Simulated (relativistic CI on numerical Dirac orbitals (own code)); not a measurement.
## Line list: Electric-dipole lines, Ac²⁰⁺

Calculated at this level of theory: Dirac-Coulomb-Breit CI, orbitals from a KLI potential per configuration, model QED, unscaled Slater integrals (own radial code, finite nucleus).

Configurations in the expansion (outside the closed core [Kr] 4d10): 4f14 5s2 5p6 5d, 4f14 5s2 5p6 5f, 4f14 5s2 5p5 5d2, 4f14 5s2 5p6 6s, 4f14 5s 5p6 5d2, 4f14 5s2 5p6 5g, 4f14 5s2 5p5 5d 5f, 4f14 5s2 5p6 6p, 4f14 5s2 5p6 6d, 4f14 5s 5p6 5d 5f, 4f14 5s2 5p5 5d 5g, 4f14 5s2 5p5 5d 6s, 4f14 5s2 5p6 7s, 4f14 5s2 5p6 6f, 4f14 5s 5p6 5d 5g, 4f14 5s2 5p5 5d 6p, 4f14 5s2 5p6 7p, 4f13 5s2 5p6 5d2, 4f14 5s2 5p6 7d, 4f14 5s2 5p5 5d 6d, 4f14 5p6 5d3, 4f14 5p5 5d4, 4f14 5p5 5d3 5f, 4f14 5p6 5d 5f2, 4f14 5p6 5f3, 4f14 5p5 5d2 5f2, 4f14 5p6 5f2 6s, 4f14 5p6 5f2 5g, 4f14 5p5 5d 5f3. Double excitations out of closed p, d and f shells are left out; levels of such configurations are missing from the list, as are those of other unlisted configurations, and high levels can miss mixing partners. These lack a partner that the ground configuration has and come out too high: 4f14 5s2 5p5 5d 5g, 4f14 5s2 5p5 5d 6s, 4f14 5s2 5p5 5d 6p, 4f13 5s2 5p6 5d2, 4f14 5s2 5p5 5d 6d.

| λ vac (Å) | Lower | Upper | A (s⁻¹) | E lower (cm⁻¹) | E upper (cm⁻¹) |
| --- | --- | --- | --- | --- | --- |
| 79.809 | 4f14 5s2 5p6 5d 2D_3/2 [1] | 4f14 5s2 5p5 5d2 2D°_3/2 [44] | 2.05e+12 | 0 | 1252996 |
| 80.926 | 4f14 5s2 5p6 5d 2D_5/2 [2] | 4f14 5s2 5p5 5d2 2P°_3/2 [51] | 1.43e+12 | 68100 | 1303796 |
| 81.015 | 4f14 5s2 5p6 5d 2D_5/2 [2] | 4f14 5s2 5p5 5d2 2F°_7/2 [50] | 1.58e+12 | 68100 | 1302432 |
| 81.560 | 4f14 5s2 5p6 5d 2D_5/2 [2] | 4f14 5s2 5p5 5d2 2D°_5/2 [49] | 1.78e+12 | 68100 | 1294191 |
| 86.835 | 4f14 5s2 5p6 5d 2D_3/2 [1] | 4f14 5s2 5p5 5d2 2F°_5/2 [36] | 9.21e+11 | 0 | 1151605 |
| 93.584 | 4f14 5s2 5p5 5d2 4D°_1/2 [3] | 4f14 5s2 5p5 5d 5f 4F_3/2 [117] | 7.05e+11 | 706389 | 1774950 |
| 98.903 | 4f14 5s2 5p6 5d 2D_3/2 [1] | 4f14 5s2 5p6 5f 2F°_5/2 [34] | 7.74e+11 | 0 | 1011096 |
| 99.112 | 4f14 5s2 5p5 5d2 4G°_7/2 [6] | 4f14 5s2 5p5 5d 5f 4H_9/2 [102] | 6.55e+11 | 731173 | 1740131 |
| 100.31 | 4f14 5s2 5p5 5d2 4G°_9/2 [9] | 4f14 5s2 5p5 5d 5f 4H_11/2 [116] | 5.66e+11 | 777869 | 1774742 |
| 100.64 | 4f14 5s2 5p5 5d2 2G°_9/2 [24] | 4f14 5s2 5p5 5d 5f 2H_11/2 [160] | 7.70e+11 | 871986 | 1865642 |
| 101.14 | 4f14 5s2 5p5 5d2 2G°_7/2 [14] | 4f14 5s2 5p5 5d 5f 2H_9/2 [125] | 5.95e+11 | 801636 | 1790375 |
| 101.17 | 4f14 5s2 5p5 5d2 2H°_11/2 [13] | 4f14 5s2 5p5 5d 5f 4H_13/2 [120] | 6.94e+11 | 794567 | 1783034 |
| 101.22 | 4f14 5s2 5p5 5d2 2F°_7/2 [50] | 4f14 5s2 5p5 5d 5f 2G_9/2 [298] | 1.43e+12 | 1302432 | 2290365 |
| 101.31 | 4f14 5s2 5p5 5d2 4G°_11/2 [20] | 4f14 5s2 5p5 5d 5f 2I_13/2 [149] | 8.63e+11 | 849308 | 1836416 |
| 101.93 | 4f14 5s2 5p5 5d2 2G°_9/2 [19] | 4f14 5s2 5p5 5d 5f 4G_11/2 [136] | 6.20e+11 | 831336 | 1812426 |
| 106.24 | 4f14 5s2 5p6 5d 2D_5/2 [2] | 4f14 5s2 5p6 5f 2F°_7/2 [33] | 5.19e+11 | 68100 | 1009333 |
| 109.35 | 4f14 5s2 5p6 5f 2F°_7/2 [33] | 4f14 5s2 5p5 5d 5f 2H_9/2 [173] | 9.47e+11 | 1009333 | 1923844 |
| 109.82 | 4f14 5s2 5p6 5d 2D_5/2 [2] | 4f14 5s2 5p5 5d2 2D°_5/2 [32] | 5.36e+11 | 68100 | 978693 |
| 110.49 | 4f14 5s2 5p6 5d 2D_5/2 [2] | 4f14 5s2 5p5 5d2 2P°_3/2 [31] | 4.33e+11 | 68100 | 973175 |
| 113.28 | 4f14 5s2 5p6 5d 2D_3/2 [1] | 4f14 5s2 5p5 5d2 2D°_3/2 [27] | 3.57e+11 | 0 | 882755 |

Terms are leading LS components. Brackets give the number of a level in order of energy, since labels repeat. The list gives strong lines, with weight on those to low levels, without lines whose two gauges differ by over a factor of 2.5, among the lowest 400 of 7212 levels, so that lines to higher ones, which can be the strongest, are missing. Levels whose partners in the same complex of configurations lie outside the list can be far off, and so can their lines. Rates are taken at the computed energies, electric ones in the length gauge.

At this charge energies of transitions that change n are usually good to better than 1 %, and those within a shell (Δn = 0) to a few per cent.

LS names give the leading component of a level, which can be under half, so a name can repeat, a term be missing and a line seem to break the LS rules.

Timing: the calculation behind this needed 14 s of wall time on one thread of Arm Neoverse V1. The host was shared with other jobs, which can slow a run.
